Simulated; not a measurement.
The berkelium ion Bk+, 96 electrons, occupied as [Rn] 5f9 7s1 (the NIST ground configuration). All-electron calculation, non-relativistic Kohn-Sham, PBEsol, spin-unpolarised, spherical densities, point nucleus; relativity is left out, which matters for an element this heavy. Program: a radial shooting solver on a logarithmic mesh with Libxc functionals.

Unscreened Slater integrals over Kohn-Sham orbitals (eV).

F0(7s,7s): 5.7554
F0(7s,5f): 7.3869
G3(7s,5f): 0.28281
F0(7s,6p): 7.1174
G1(7s,6p): 0.48792
F0(7s,6s): 7.2023
G0(7s,6s): 0.27982
F0(5f,5f): 22.178
F2(5f,5f): 10.979
F4(5f,5f): 7.1605
F6(5f,5f): 5.2554
F0(5f,6p): 15.967
F2(5f,6p): 6.4603
G2(5f,6p): 3.7017
G4(5f,6p): 2.7921
F0(5f,6s): 17.478
G3(5f,6s): 4.0722
F0(6p,6p): 13.691
F2(6p,6p): 7.4816
F0(6p,6s): 14.485
G1(6p,6s): 9.9355
F0(6s,6s): 15.473

Derived for the open shells (J is the average intra-shell exchange parameter used in DFT+U). 5f: F4/F2 = 0.652, F6/F2 = 0.479, J = (286 F2 + 195 F4 + 250 F6)/6435 = 0.9091 eV.

Timing: the run behind this took 0.11 s (wall time) on one thread (processor not recorded).
